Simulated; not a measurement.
Ionisation ladder of radon, from Rn to Rn21+. Each ion is in the ground configuration listed by NIST, and IE = E(next ion) - E(this ion). All-electron calculation, non-relativistic Kohn-Sham, PBE, spin-polarised, spherical densities, point nucleus; open shells are filled with parallel spins first (spin-orbit coupling, left out, can overturn this in heavy ions); relativity is left out, which matters for an element this heavy. Program: a radial shooting solver on a logarithmic mesh with Libxc functionals.

species           configuration  E (hartree)  IE, Delta-SCF (eV)  IE, NIST (eV)       kind  error (eV)
Rn                         [Rn]  -21870.5769              11.635         10.749       exp.      +0.887
Rn+                    [Hg] 6p5  -21870.1493              19.662           19.0     theory      +0.672
Rn2+                   [Hg] 6p4  -21869.4267              28.161             29  semi-emp.      -1.239
Rn3+                   [Hg] 6p3  -21868.3918              39.866             37     theory      +2.966
Rn4+                   [Hg] 6p2  -21866.9268              49.663             53     theory      -3.237
Rn5+                   [Hg] 6p1  -21865.1017              59.672             64     theory      -4.328
Rn6+                       [Hg]  -21862.9088              82.328             88     theory      -5.672
Rn7+         [Xe] 4f14 5d10 6s1  -21859.8833              95.112            102     theory      -6.888
Rn8+             [Xe] 4f14 5d10  -21856.3880              158.80            154     theory        +4.8
Rn9+              [Xe] 4f14 5d9  -21850.5523              179.38            174     theory        +5.5
Rn10+             [Xe] 4f14 5d8  -21843.9602              200.42            195     theory        +5.4
Rn11+             [Xe] 4f14 5d7  -21836.5947              221.87            218     theory        +3.9
Rn12+             [Xe] 4f14 5d6  -21828.4410              243.68            240     theory        +3.7
Rn13+             [Xe] 4f14 5d5  -21819.4860              272.20            264     theory        +8.2
Rn14+             [Xe] 4f14 5d4  -21809.4827              295.46            293     theory        +2.5
Rn15+             [Xe] 4f14 5d3  -21798.6247              319.08            317     theory        +2.1
Rn16+             [Xe] 4f14 5d2  -21786.8988              343.01            342     theory        +1.0
Rn17+             [Xe] 4f14 5d1  -21774.2933              367.22            367     theory        +0.2
Rn18+                 [Xe] 4f14  -21760.7982              470.94            488     theory       -17.1
Rn19+    [Kr] 4d10 4f14 5s2 5p5  -21743.4916              497.23            520     theory       -22.8
Rn20+    [Kr] 4d10 4f14 5s2 5p4  -21725.2187              523.54            550     theory       -26.5
Rn21+    [Kr] 4d10 4f14 5s2 5p3  -21705.9790              556.82            580     theory       -23.2

Reference values: NIST Atomic Spectra Database (exp. = measured, semi-emp. = semi-empirical, theory = theoretical value adopted there). Errors are taken from the NIST values before rounding. The ionisation energy per charge of the ion left behind rises most, in proportion, at Rn8+ ([Xe] 4f14 5d10), from 11.889 to 17.644 eV. Relativity is left out here, which matters for elements this heavy. Open shells are spherical and high-spin; term and fine-structure splittings are not resolved.

Cost: 23 timed runs behind this took 0.21 to 0.39 s of wall time each (median 0.24 s), on one thread (processor not recorded).
